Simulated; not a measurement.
Values are calculated unless marked as measured or tabulated.
Ba3+, 53 electrons, occupied as [Kr] 4d10 5s2 5p5. Code: a radial shooting solver on a logarithmic mesh with Libxc functionals. Model: Dirac Kohn-Sham, PBE, spin-unpolarised, spherical densities, finite nucleus; open shells are shared between the two j in proportion to 2j + 1; Fermi nuclear charge, rms radius 4.8378 fm.

Unscreened Slater integrals over Kohn-Sham orbitals (hartree). Large and small components are both included. Empty in this configuration: 4f5/2.

| integral | value |
|---|---|
| F0(5p3/2,5p3/2) | 0.48506 |
| F2(5p3/2,5p3/2) | 0.26369 |
| F0(5p3/2,5p1/2) | 0.49407 |
| G2(5p3/2,5p1/2) | 0.26708 |
| F0(5p3/2,5s1/2) | 0.51762 |
| G1(5p3/2,5s1/2) | 0.34523 |
| F0(5p3/2,4d5/2) | 0.60296 |
| F2(5p3/2,4d5/2) | 0.17467 |
| G1(5p3/2,4d5/2) | 0.050880 |
| G3(5p3/2,4d5/2) | 0.049247 |
| F0(5p3/2,4f5/2) | 0.55020 |
| F2(5p3/2,4f5/2) | 0.22119 |
| G2(5p3/2,4f5/2) | 0.14441 |
| G4(5p3/2,4f5/2) | 0.10665 |
| F0(5p1/2,5p1/2) | 0.50381 |
| F0(5p1/2,5s1/2) | 0.52936 |
| G1(5p1/2,5s1/2) | 0.36289 |
| F0(5p1/2,4d5/2) | 0.62342 |
| G3(5p1/2,4d5/2) | 0.055241 |
| F0(5p1/2,4f5/2) | 0.56578 |
| G2(5p1/2,4f5/2) | 0.15592 |
| F0(5s1/2,5s1/2) | 0.56046 |
| F0(5s1/2,4d5/2) | 0.68184 |
| G2(5s1/2,4d5/2) | 0.080073 |
| F0(5s1/2,4f5/2) | 0.60912 |
| G3(5s1/2,4f5/2) | 0.15361 |
| F0(4d5/2,4d5/2) | 1.1222 |
| F2(4d5/2,4d5/2) | 0.57104 |
| F4(4d5/2,4d5/2) | 0.38123 |
| F0(4d5/2,4f5/2) | 0.87506 |
| F2(4d5/2,4f5/2) | 0.39552 |
| F4(4d5/2,4f5/2) | 0.24705 |
| G1(4d5/2,4f5/2) | 0.46363 |
| G3(4d5/2,4f5/2) | 0.28482 |
| G5(4d5/2,4f5/2) | 0.19967 |
| F0(4f5/2,4f5/2) | 0.72649 |
| F2(4f5/2,4f5/2) | 0.32961 |
| F4(4f5/2,4f5/2) | 0.20367 |

Cost: the run behind this took 0.15 s (wall time) on one thread (processor not recorded).
